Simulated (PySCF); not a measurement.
Choosing a molecule for a target property.

All species are isolated and taken at one optimised geometry, non-relativistic unless stated; the electronic structure was computed with PySCF and density fitting.

Dipoles, sizes and rotational constants follow the conformer. The torsions of the flexible species, by atom-mapped SMILES:
- `[CH2:1]=[C:2]([CH3:3])[S:4][SiH3:5]`: C1–C2–S4–Si5 10°
- `[F:1][C:2]1=[C:3]([C:4]([F:5])([F:6])[F:7])[C:8]/1=[CH:9]/[Cl:10]`: C2–C3–C4–F5 118°
- `[F:1][C:2]([F:3])([F:4])[O:5][C@@:6]1([F:7])[CH2:8][CH2:9][O:10]1`: F1–C2–O5–C6 180°, C2–O5–C6–F7 67°

Question: Wanted: lowest triplet excitation (Tamm–Dancoff) between 3.2 eV and 3.6 eV (TDA PBE0/def2-SVPD) and HOMO–LUMO gap below 8 eV (PBE0/def2-SVPD), at GFN2-xTB geometries. Which candidate meets both?
A. `Fc1cccc[s+]1`
B. `FC1=C(C(F)(F)F)C/1=C/Cl`
C. `FC(F)(F)O[C@@]1(F)CCO1`
D. `C=C(C)S[SiH3]`

Answer: A. Computed values:
```
                species  lowest triplet excitation (Tamm–Dancoff)  HOMO–LUMO gap
FC1=C(C(F)(F)F)C/1=C/Cl                                   3.08 eV        5.21 eV
           Fc1cccc[s+]1                                   3.25 eV        5.44 eV
          C=C(C)S[SiH3]                                   4.01 eV        6.53 eV
 FC(F)(F)O[C@@]1(F)CCO1                                   8.02 eV        9.67 eV
```

Question: Wanted: HOMO energy between -11 eV and -8 eV (PBE0/def2-SVPD) and electronic spatial extent ⟨r²⟩ about the centre of nuclear charge above 800 bohr² (PBE0/def2-SVPD), at GFN2-xTB geometries. Which candidate meets both?
A. `FC(F)(F)O[C@@]1(F)CCO1`
B. `C=C(C)S[SiH3]`
C. `Fc1cccc[s+]1`
D. `FC1=C(C(F)(F)F)C/1=C/Cl`

Answer: A. Computed values:
```
                species  HOMO energy  electronic spatial extent ⟨r²⟩ about the centre of nuclear charge
           Fc1cccc[s+]1    -13.67 eV                                                          744 bohr²
 FC(F)(F)O[C@@]1(F)CCO1     -9.14 eV                                                         1283 bohr²
FC1=C(C(F)(F)F)C/1=C/Cl     -6.93 eV                                                         2111 bohr²
          C=C(C)S[SiH3]     -6.54 eV                                                          823 bohr²
```

Cost: 4 timed runs behind this (TDDFT PBE0/def2-SVPD; inputs of 11 to 14 atoms) needed 14 to 68 s of wall time each, on one thread of various Arm Neoverse and Intel Xeon processors. The hosts were shared with other jobs.
